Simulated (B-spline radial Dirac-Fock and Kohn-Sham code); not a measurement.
**EELS cross sections of the At M4 (3d3/2) edge**

System: the free astatine atom, [Xe] 4f14 5d10 6s2 6p5. These are calculated numbers from a radial B-spline solver; the model is the first Born approximation with generalised oscillator strengths from a Dirac-Hartree-Slater potential (longitudinal and transverse terms; continuum final states only, so no white lines or fine structure). The edge is taken at 2909.0 eV (tabulated value).

Partial cross sections σ(β, Δ) in barn, integrated over a window Δ above the edge and up to the collection semi-angle β, for parallel illumination:

| E₀ (kV) | β (mrad) | Δ = 25 eV | Δ = 50 eV | Δ = 100 eV | Δ = 200 eV | Δ = 300 eV |
| --- | --- | --- | --- | --- | --- | --- |
| 60 | 10 | 3.06 | 6.71 | 12.8 | 23.1 | 31.8 |
| 60 | 20 | 10.3 | 22.7 | 43.3 | 78.7 | 109 |
| 60 | 50 | 33.5 | 73.8 | 142 | 260 | 364 |
| 80 | 20 | 12.6 | 27.7 | 52.9 | 96.5 | 134 |
| 100 | 5 | 1.40 | 3.07 | 5.85 | 10.6 | 14.5 |
| 100 | 10 | 5.00 | 11.0 | 21.0 | 38.0 | 52.4 |
| 100 | 50 | 34.4 | 75.8 | 146 | 270 | 378 |
| 100 | 100 | 47.7 | 105 | 203 | 378 | 535 |
| 120 | 100 | 44.9 | 98.8 | 191 | 356 | 504 |
| 200 | 10 | ? | ? | ? | ? | ? |
| 200 | 100 | 37.8 | 83.0 | 161 | 300 | 426 |
| 300 | 5 | 4.77 | 10.5 | 20.0 | 36.3 | 50.2 |
| 300 | 20 | 20.6 | 45.4 | 87.3 | 161 | 226 |
| 300 | 50 | 30.6 | 67.5 | 130 | 243 | 343 |

Task: Give the row for 200 kV and 10 mrad.

Result: 8.88 b for 25 eV, 19.5 b for 50 eV, 37.4 b for 100 eV, 68.2 b for 200 eV, 94.5 b for 300 eV.
